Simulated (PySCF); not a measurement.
Isomers of C7H11F3O, one GFN2-xTB conformer each. Single-point energies are computed at PBE0/pcSseg-1 (PySCF, gas phase, no added dispersion term), electronic only.

```csv
SMILES,GFN2-xTB relative energy (kJ/mol)
FC[C@@H]1COC[C@H](C(F)F)C1,0.0
C=C(OC(F)(F)F)C(C)(C)C,23.8
```

Conformers: `[F:1][CH2:2][C@@H:3]1[CH2:4][O:5][CH2:6][C@H:7]([CH:8]([F:9])[F:10])[CH2:11]1` with F1–C2–C3–C4 -176°, C6–C7–C8–F9 62°, C2–C3–C4–O5 180°, C3–C4–O5–C6 61°, C4–O5–C6–C7 -61°, O5–C6–C7–C8 180°; `[CH2:1]=[C:2]([O:3][C:4]([F:5])([F:6])[F:7])[C:8]([CH3:9])([CH3:10])[CH3:11]` with C1–C2–O3–C4 1°.

Q: What does PBE0/pcSseg-1 give for the same structures?

A: 
```csv
SMILES,PBE0/pcSseg-1 E (Eh),PBE0/pcSseg-1 (kJ/mol),GFN2-xTB (kJ/mol),point group
C=C(OC(F)(F)F)C(C)(C)C,-647.36697,0.0,23.8,–
FC[C@@H]1COC[C@H](C(F)F)C1,-647.36442,6.7,0.0,C1
```

GFN2-xTB puts FC[C@@H]1COC[C@H](C(F)F)C1 lowest instead. As drawn, the lower has a C=C bond outside aromatic rings and a quaternary carbon, which the higher lacks. Neighbours about 10 kJ/mol apart or less (C=C(OC(F)(F)F)C(C)(C)C and FC[C@@H]1COC[C@H](C(F)F)C1) can change places with a better method, another conformer or zero-point energy.

Q: Which frontier levels, dipoles and rotational constants go with these structures?

A: 
```csv
SMILES,"HOMO (eV, PBE0/pcSseg-1)",LUMO (eV),dipole (D),"A, B, C (MHz)"
C=C(OC(F)(F)F)C(C)(C)C,-7.67,0.18,2.78,"2020, 679.5, 634.7"
FC[C@@H]1COC[C@H](C(F)F)C1,-7.59,1.36,1.51,"1755, 623.6, 512.0"
```

Timing: of two timed runs behind this (PBE0/pcSseg-1 NMR shielding; inputs of 22 atoms), the shorter needed 53 s of wall time and the longer 70 s, on one thread of Arm Neoverse V1 (where recorded). Some hosts were shared, so the times are rough.
